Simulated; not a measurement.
## Molecular dynamics of C$_{3}$H$_{13}$AlSi

input.yaml

```yaml
crystal:
  periodic: [false, false, false]
  atoms:
    - { symbol: Al, position_ang: [0.145263, 0.011511, -0.114355] }
    - { symbol: H, position_ang: [-0.109656, -0.313322, 1.572859] }
    - { symbol: C, position_ang: [2.030469, -0.2775, -0.515474] }
    - { symbol: H, position_ang: [2.250405, -1.349153, -0.673156] }
    - { symbol: H, position_ang: [2.340557, 0.265341, -1.42653] }
    - { symbol: H, position_ang: [2.664991, 0.075043, 0.317969] }
    - { symbol: C, position_ang: [-1.557137, -0.228941, -1.057693] }
    - { symbol: H, position_ang: [-1.678815, -1.3034, -1.302467] }
    - { symbol: H, position_ang: [-2.373009, 0.005956, -0.344692] }
    - { symbol: C, position_ang: [-1.683829, 0.617888, -2.317227] }
    - { symbol: H, position_ang: [-2.6516, 0.46074, -2.833237] }
    - { symbol: H, position_ang: [-1.606475, 1.700199, -2.096242] }
    - { symbol: H, position_ang: [-0.889318, 0.388696, -3.053627] }
    - { symbol: Si, position_ang: [-0.033758, 2.510384, 0.57166] }
    - { symbol: H, position_ang: [1.032072, 3.16517, 1.406572] }
    - { symbol: H, position_ang: [0.143073, 3.025191, -0.838562] }
    - { symbol: H, position_ang: [-1.37157, 3.014499, 1.040782] }
    - { symbol: H, position_ang: [-0.083563, 0.801897, 1.394822] }
basis:
  gaussian: { orbitals: "6-31G*" }
hamiltonian:
  xc: lda
md:
  timestep: 0.5
  n_steps: 200
  ensemble: nve
  temperature: 100.0
  initial_velocities: maxwell_boltzmann
  seed: 8246
```

Run as:

```bash
$ dft run input.yaml --threads 2 --pin off --max-ram 3072MiB --backend cpu --events-out ev --progress --plain --runs-dir out
```

It starts at the highest image of a converged band. Of that band: A structure lower than the last end lies on the path between it and the top, so the climb from that side starts below the end, which may itself be a saddle point or a shallow side well. A vibrational analysis at the climbing image gives one clearly imaginary mode, 862i cm⁻¹: a first-order saddle point.

Output, in part (one step line in 3, the closing report, with atoms numbered from 0):

```
md step     0: t =     0.00 fs  T =   100.0 K  F+E_penalty+E_count = -17701.90940008 eV  E_kin = 0.206816 eV  conserved = -17701.70258408 eV  (29 SCF iters)
md step     3: t =     1.50 fs  T =    77.3 K  F+E_penalty+E_count = -17701.86176033 eV  E_kin = 0.159930 eV  conserved = -17701.70183077 eV  (30 SCF iters)
md step     6: t =     3.00 fs  T =    53.0 K  F+E_penalty+E_count = -17701.81081617 eV  E_kin = 0.109637 eV  conserved = -17701.70117940 eV  (30 SCF iters)
md step     9: t =     4.50 fs  T =    61.9 K  F+E_penalty+E_count = -17701.83003226 eV  E_kin = 0.127985 eV  conserved = -17701.70204709 eV  (30 SCF iters)
md step    12: t =     6.00 fs  T =    60.2 K  F+E_penalty+E_count = -17701.82659098 eV  E_kin = 0.124473 eV  conserved = -17701.70211776 eV  (30 SCF iters)
md step    15: t =     7.50 fs  T =    40.4 K  F+E_penalty+E_count = -17701.78495212 eV  E_kin = 0.083535 eV  conserved = -17701.70141664 eV  (31 SCF iters)
md step    18: t =     9.00 fs  T =    40.7 K  F+E_penalty+E_count = -17701.78570481 eV  E_kin = 0.084265 eV  conserved = -17701.70143945 eV  (30 SCF iters)
md step    21: t =    10.50 fs  T =    60.1 K  F+E_penalty+E_count = -17701.82643388 eV  E_kin = 0.124282 eV  conserved = -17701.70215231 eV  (31 SCF iters)
md step    24: t =    12.00 fs  T =    60.3 K  F+E_penalty+E_count = -17701.82666796 eV  E_kin = 0.124658 eV  conserved = -17701.70200953 eV  (30 SCF iters)
md step    27: t =    13.50 fs  T =    52.2 K  F+E_penalty+E_count = -17701.80922535 eV  E_kin = 0.108019 eV  conserved = -17701.70120671 eV  (29 SCF iters)
md step    30: t =    15.00 fs  T =    76.2 K  F+E_penalty+E_count = -17701.85945783 eV  E_kin = 0.157568 eV  conserved = -17701.70189022 eV  (29 SCF iters)
md step    33: t =    16.50 fs  T =    97.2 K  F+E_penalty+E_count = -17701.90343337 eV  E_kin = 0.201047 eV  conserved = -17701.70238603 eV  (29 SCF iters)
md step    36: t =    18.00 fs  T =    86.9 K  F+E_penalty+E_count = -17701.88130043 eV  E_kin = 0.179723 eV  conserved = -17701.70157693 eV  (29 SCF iters)
md step    39: t =    19.50 fs  T =    88.8 K  F+E_penalty+E_count = -17701.88481869 eV  E_kin = 0.183662 eV  conserved = -17701.70115634 eV  (30 SCF iters)
md step    42: t =    21.00 fs  T =   127.1 K  F+E_penalty+E_count = -17701.96476746 eV  E_kin = 0.262887 eV  conserved = -17701.70188020 eV  (30 SCF iters)
md step    45: t =    22.50 fs  T =   160.7 K  F+E_penalty+E_count = -17702.03467950 eV  E_kin = 0.332283 eV  conserved = -17701.70239630 eV  (30 SCF iters)
md step    48: t =    24.00 fs  T =   163.0 K  F+E_penalty+E_count = -17702.03872588 eV  E_kin = 0.337119 eV  conserved = -17701.70160671 eV  (29 SCF iters)
md step    51: t =    25.50 fs  T =   176.0 K  F+E_penalty+E_count = -17702.06543286 eV  E_kin = 0.363923 eV  conserved = -17701.70150971 eV  (29 SCF iters)
md step    54: t =    27.00 fs  T =   205.8 K  F+E_penalty+E_count = -17702.12781542 eV  E_kin = 0.425549 eV  conserved = -17701.70226595 eV  (29 SCF iters)
md step    57: t =    28.50 fs  T =   213.9 K  F+E_penalty+E_count = -17702.14436905 eV  E_kin = 0.442455 eV  conserved = -17701.70191436 eV  (29 SCF iters)
md step    60: t =    30.00 fs  T =   216.3 K  F+E_penalty+E_count = -17702.14872536 eV  E_kin = 0.447286 eV  conserved = -17701.70143926 eV  (30 SCF iters)
md step    63: t =    31.50 fs  T =   239.0 K  F+E_penalty+E_count = -17702.19609153 eV  E_kin = 0.494271 eV  conserved = -17701.70182086 eV  (31 SCF iters)
md step    66: t =    33.00 fs  T =   259.9 K  F+E_penalty+E_count = -17702.23992164 eV  E_kin = 0.537570 eV  conserved = -17701.70235211 eV  (29 SCF iters)
md step    69: t =    34.50 fs  T =   251.0 K  F+E_penalty+E_count = -17702.22088186 eV  E_kin = 0.519038 eV  conserved = -17701.70184415 eV  (29 SCF iters)
md step    72: t =    36.00 fs  T =   242.2 K  F+E_penalty+E_count = -17702.20228264 eV  E_kin = 0.500989 eV  conserved = -17701.70129391 eV  (29 SCF iters)
md step    75: t =    37.50 fs  T =   261.1 K  F+E_penalty+E_count = -17702.24207740 eV  E_kin = 0.539915 eV  conserved = -17701.70216191 eV  (30 SCF iters)
md step    78: t =    39.00 fs  T =   262.1 K  F+E_penalty+E_count = -17702.24434991 eV  E_kin = 0.541978 eV  conserved = -17701.70237207 eV  (31 SCF iters)
md step    81: t =    40.50 fs  T =   231.8 K  F+E_penalty+E_count = -17702.18083341 eV  E_kin = 0.479309 eV  conserved = -17701.70152456 eV  (30 SCF iters)
md step    84: t =    42.00 fs  T =   216.4 K  F+E_penalty+E_count = -17702.14883697 eV  E_kin = 0.447448 eV  conserved = -17701.70138872 eV  (30 SCF iters)
md step    87: t =    43.50 fs  T =   224.9 K  F+E_penalty+E_count = -17702.16717468 eV  E_kin = 0.465113 eV  conserved = -17701.70206160 eV  (30 SCF iters)
md step    90: t =    45.00 fs  T =   221.1 K  F+E_penalty+E_count = -17702.15927744 eV  E_kin = 0.457198 eV  conserved = -17701.70207986 eV  (30 SCF iters)
md step    93: t =    46.50 fs  T =   205.0 K  F+E_penalty+E_count = -17702.12543602 eV  E_kin = 0.423971 eV  conserved = -17701.70146455 eV  (31 SCF iters)
md step    96: t =    48.00 fs  T =   208.2 K  F+E_penalty+E_count = -17702.13245144 eV  E_kin = 0.430631 eV  conserved = -17701.70182088 eV  (30 SCF iters)
md step    99: t =    49.50 fs  T =   212.9 K  F+E_penalty+E_count = -17702.14251999 eV  E_kin = 0.440343 eV  conserved = -17701.70217746 eV  (30 SCF iters)
md step   102: t =    51.00 fs  T =   199.3 K  F+E_penalty+E_count = -17702.11385754 eV  E_kin = 0.412238 eV  conserved = -17701.70161975 eV  (30 SCF iters)
md step   105: t =    52.50 fs  T =   196.4 K  F+E_penalty+E_count = -17702.10755979 eV  E_kin = 0.406217 eV  conserved = -17701.70134294 eV  (28 SCF iters)
md step   108: t =    54.00 fs  T =   219.5 K  F+E_penalty+E_count = -17702.15588541 eV  E_kin = 0.453980 eV  conserved = -17701.70190550 eV  (30 SCF iters)
md step   111: t =    55.50 fs  T =   235.8 K  F+E_penalty+E_count = -17702.19004038 eV  E_kin = 0.487701 eV  conserved = -17701.70233910 eV  (31 SCF iters)
md step   114: t =    57.00 fs  T =   223.7 K  F+E_penalty+E_count = -17702.16437576 eV  E_kin = 0.462748 eV  conserved = -17701.70162799 eV  (31 SCF iters)
md step   117: t =    58.50 fs  T =   222.1 K  F+E_penalty+E_count = -17702.16070643 eV  E_kin = 0.459258 eV  conserved = -17701.70144882 eV  (28 SCF iters)
md step   120: t =    60.00 fs  T =   239.7 K  F+E_penalty+E_count = -17702.19808497 eV  E_kin = 0.495828 eV  conserved = -17701.70225680 eV  (29 SCF iters)
md step   123: t =    61.50 fs  T =   235.4 K  F+E_penalty+E_count = -17702.18894909 eV  E_kin = 0.486922 eV  conserved = -17701.70202676 eV  (29 SCF iters)
md step   126: t =    63.00 fs  T =   217.2 K  F+E_penalty+E_count = -17702.15075313 eV  E_kin = 0.449186 eV  conserved = -17701.70156674 eV  (30 SCF iters)
md step   129: t =    64.50 fs  T =   211.7 K  F+E_penalty+E_count = -17702.13946826 eV  E_kin = 0.437797 eV  conserved = -17701.70167100 eV  (30 SCF iters)
md step   132: t =    66.00 fs  T =   214.1 K  F+E_penalty+E_count = -17702.14469541 eV  E_kin = 0.442701 eV  conserved = -17701.70199452 eV  (30 SCF iters)
md step   135: t =    67.50 fs  T =   206.9 K  F+E_penalty+E_count = -17702.12975809 eV  E_kin = 0.427908 eV  conserved = -17701.70184971 eV  (30 SCF iters)
md step   138: t =    69.00 fs  T =   200.6 K  F+E_penalty+E_count = -17702.11642636 eV  E_kin = 0.414972 eV  conserved = -17701.70145440 eV  (30 SCF iters)
md step   141: t =    70.50 fs  T =   212.7 K  F+E_penalty+E_count = -17702.14205472 eV  E_kin = 0.439935 eV  conserved = -17701.70211949 eV  (29 SCF iters)
md step   144: t =    72.00 fs  T =   209.0 K  F+E_penalty+E_count = -17702.13457083 eV  E_kin = 0.432341 eV  conserved = -17701.70223002 eV  (29 SCF iters)
md step   147: t =    73.50 fs  T =   183.4 K  F+E_penalty+E_count = -17702.08070628 eV  E_kin = 0.379256 eV  conserved = -17701.70145025 eV  (31 SCF iters)
md step   150: t =    75.00 fs  T =   177.1 K  F+E_penalty+E_count = -17702.06771730 eV  E_kin = 0.366222 eV  conserved = -17701.70149553 eV  (30 SCF iters)
md step   153: t =    76.50 fs  T =   189.7 K  F+E_penalty+E_count = -17702.09440646 eV  E_kin = 0.392385 eV  conserved = -17701.70202150 eV  (30 SCF iters)
md step   156: t =    78.00 fs  T =   191.1 K  F+E_penalty+E_count = -17702.09731237 eV  E_kin = 0.395244 eV  conserved = -17701.70206839 eV  (30 SCF iters)
md step   159: t =    79.50 fs  T =   179.3 K  F+E_penalty+E_count = -17702.07236484 eV  E_kin = 0.370786 eV  conserved = -17701.70157888 eV  (30 SCF iters)
md step   162: t =    81.00 fs  T =   181.6 K  F+E_penalty+E_count = -17702.07719636 eV  E_kin = 0.375552 eV  conserved = -17701.70164443 eV  (30 SCF iters)
md step   165: t =    82.50 fs  T =   193.8 K  F+E_penalty+E_count = -17702.10295119 eV  E_kin = 0.400766 eV  conserved = -17701.70218477 eV  (30 SCF iters)
md step   168: t =    84.00 fs  T =   187.5 K  F+E_penalty+E_count = -17702.08955308 eV  E_kin = 0.387696 eV  conserved = -17701.70185718 eV  (30 SCF iters)
md step   171: t =    85.50 fs  T =   177.4 K  F+E_penalty+E_count = -17702.06842866 eV  E_kin = 0.366846 eV  conserved = -17701.70158253 eV  (30 SCF iters)
md step   174: t =    87.00 fs  T =   177.8 K  F+E_penalty+E_count = -17702.06974691 eV  E_kin = 0.367760 eV  conserved = -17701.70198683 eV  (30 SCF iters)
md step   177: t =    88.50 fs  T =   168.9 K  F+E_penalty+E_count = -17702.05132030 eV  E_kin = 0.349322 eV  conserved = -17701.70199798 eV  (30 SCF iters)
md step   180: t =    90.00 fs  T =   151.0 K  F+E_penalty+E_count = -17702.01384055 eV  E_kin = 0.312302 eV  conserved = -17701.70153892 eV  (31 SCF iters)
md step   183: t =    91.50 fs  T =   150.9 K  F+E_penalty+E_count = -17702.01363196 eV  E_kin = 0.312088 eV  conserved = -17701.70154378 eV  (30 SCF iters)
md step   186: t =    93.00 fs  T =   166.9 K  F+E_penalty+E_count = -17702.04730308 eV  E_kin = 0.345156 eV  conserved = -17701.70214698 eV  (30 SCF iters)
md step   189: t =    94.50 fs  T =   165.4 K  F+E_penalty+E_count = -17702.04409867 eV  E_kin = 0.342000 eV  conserved = -17701.70209818 eV  (30 SCF iters)
md step   192: t =    96.00 fs  T =   147.4 K  F+E_penalty+E_count = -17702.00637149 eV  E_kin = 0.304809 eV  conserved = -17701.70156228 eV  (30 SCF iters)
md step   195: t =    97.50 fs  T =   142.4 K  F+E_penalty+E_count = -17701.99602432 eV  E_kin = 0.294413 eV  conserved = -17701.70161159 eV  (31 SCF iters)
md step   198: t =    99.00 fs  T =   148.7 K  F+E_penalty+E_count = -17702.00964227 eV  E_kin = 0.307620 eV  conserved = -17701.70202245 eV  (31 SCF iters)
md step   200: t =   100.00 fs  T =   147.3 K  F+E_penalty+E_count = -17702.00668604 eV  E_kin = 0.304648 eV  conserved = -17701.70203794 eV  (30 SCF iters)
Total energy: -17702.00672882 eV, -650.5367484330 hartree
Atom 0 at     0.171017     0.433212    -0.359946 Å, force     0.005572    -1.100650     0.474261 eV/Å
Atom 1 at    -0.173637    -2.140793     2.160352 Å, force     0.006998     0.024609    -0.171292 eV/Å
Atom 2 at     1.845817    -0.674125    -0.455941 Å, force     0.124060     0.878522     0.242023 eV/Å
Atom 3 at     1.634295    -1.641653    -0.897616 Å, force    -0.456117    -0.698882    -0.134474 eV/Å
Atom 4 at     2.656330    -0.280711    -1.097009 Å, force     0.105884     0.293351     0.211062 eV/Å
Atom 5 at     2.275396    -0.860020     0.563348 Å, force    -0.162863     0.186965    -0.386194 eV/Å
Atom 6 at    -1.447440    -0.560059    -1.041326 Å, force     0.046675     1.077095     0.475981 eV/Å
Atom 7 at    -1.272898    -1.579966    -1.409543 Å, force     0.188513    -0.162537     0.038846 eV/Å
Atom 8 at    -2.347698    -0.568192    -0.387552 Å, force     0.234530    -0.024655    -0.097004 eV/Å
Atom 9 at    -1.649250     0.419858    -2.193708 Å, force     0.049333     0.465113    -0.285901 eV/Å
Atom 10 at    -2.504928     0.196990    -2.866637 Å, force     0.008418    -0.037927     0.021221 eV/Å
Atom 11 at    -1.811420     1.478874    -1.831578 Å, force     0.057814    -0.517505    -0.213670 eV/Å
Atom 12 at    -0.749271     0.443774    -2.865789 Å, force    -0.247039     0.088110     0.065541 eV/Å
Atom 13 at    -0.028219     2.760495     0.599297 Å, force     0.384140    -0.533389    -0.170770 eV/Å
Atom 14 at     1.190298     3.183314     1.426452 Å, force    -0.385351    -0.117449    -0.190845 eV/Å
Atom 15 at    -0.127024     3.728333    -0.542157 Å, force    -0.003772     0.178624    -0.056906 eV/Å
Atom 16 at    -1.275760     2.954544     1.419887 Å, force     0.043004    -0.001038     0.045786 eV/Å
Atom 17 at    -0.189180    -2.202867     2.919922 Å, force     0.000202     0.001643     0.132335 eV/Å
Dipole moment:    -0.012492    -0.179404    -0.165445 e Å
```

The run went to its last step. The conserved energy stayed within 0.08 meV per atom of its start (net change 0.03 meV per atom), so the integration is sound. The kinetic energy rose, since the run started high on the potential surface and went downhill. It ends in pieces (C3H11AlSi + H2), so much of that is their flight and rotation, not heat. A run of 0.1 ps of so small a system gives no equilibrium averages. The orbitals stay closed-shell, which can raise the energy where a bond breaks towards radicals; this wasn't checked here.

Between its relaxed ends the band would form Al1–Si14, H2–H18 and break Al1–H2, Si14–H18. These pairs go: Al1–Si14 2.60 → 2.53 Å, H2–H18 1.13 → 0.76 Å, Al1–H2 1.74 → 3.62 Å, Si14–H18 1.90 → 5.48 Å. In the last frame they stand as after the step (other bonds may differ from the relaxed reactants and products). Also parted: Al1–H18 1.72 → 4.22 Å. It ends as C3H11AlSi + H2. Pairs count as bonded within 1.25 times the sum of covalent radii (0.12 Å more for H–H).

Last frame:

```xyz
18
Properties=species:S:1:pos:R:3
Al 0.171 0.433 -0.360
H -0.174 -2.141 2.160
C 1.846 -0.674 -0.456
H 1.634 -1.642 -0.898
H 2.656 -0.281 -1.097
H 2.275 -0.860 0.563
C -1.447 -0.560 -1.041
H -1.273 -1.580 -1.409
H -2.348 -0.568 -0.388
C -1.649 0.420 -2.194
H -2.505 0.197 -2.867
H -1.811 1.479 -1.832
H -0.749 0.444 -2.866
Si -0.028 2.760 0.599
H 1.190 3.183 1.427
H -0.127 3.728 -0.542
H -1.276 2.954 1.420
H -0.189 -2.203 2.920
```

The run took 14 min on 2 threads of Intel(R) Xeon(R) Processor @ 2.50GHz (Skylake/Cascade Lake) (shared host), peak memory 0.17 GiB.
